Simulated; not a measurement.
Calculated with an electronic-structure code (gas phase, PBE0-D4/def2-TZVP geometries, no zero-point term in ΔE). CBS: MP2 limit from def2 TZ/QZ plus the TZ coupled-cluster correction, frozen cores. This one scheme is used for every species. Functionals use def2-TZVPP. B3LYP here is the variant with VWN-RPA as its local correlation; programs differ in this. Triplets are unrestricted, without spin–orbit coupling.

`CC1=CCCCC1` → `C1=CCCCC1` + `[CH2]` (triplet)  (formal loss of a carbene)

```csv
level,ΔE (kcal/mol)
B3LYP-D4,105.7
r2SCAN,101.8
```

(1) What does CCSD(T)/CBS give? (An estimate is asked.)

Largest T1 diagnostic among the species: 0.011.

## Answers

(1) The program gave: +107.5 kcal/mol. The listed levels differ from it by -1.8, -5.7 kcal/mol.

In def2-TZVPP, CCSD(T) changes the Hartree–Fock value by +33.6 kcal/mol (the triples alone add +2.9 kcal/mol) and MP2 changes it by +37.2 kcal/mol. The D4 term adds +2.9 kcal/mol with B3LYP and +1.6 kcal/mol with PBE0; it sums over pairs of atoms, weighted by their polarisabilities, and B3LYP, whose exchange is more repulsive, gets the larger term. From PBE to PBE0 (25 % exact exchange), in def2-TZVPP and without D4, ΔE moves by −1.8 kcal/mol.

CCSD(T)/CBS has its own doubt, a few kJ/mol and more with outer-core shells, so smaller differences from it don't rank the levels.

Wall times of runs on species here (3 to 19 atoms): PBE0-D4/def2-TZVPP single point (3 runs), 0.5 to 14 s each on 2 threads, plus one NVIDIA H100 GPU for 2 of the runs; PBE0-D4/def2-TZVP vibrational analysis (2 runs), 1.9 s to 3.4 min each on 2 threads, plus one NVIDIA H100 GPU for one of the runs. The processor was AMD EPYC 7R13. The hosts and some GPUs were shared, so the times are rough. The program was a development build.
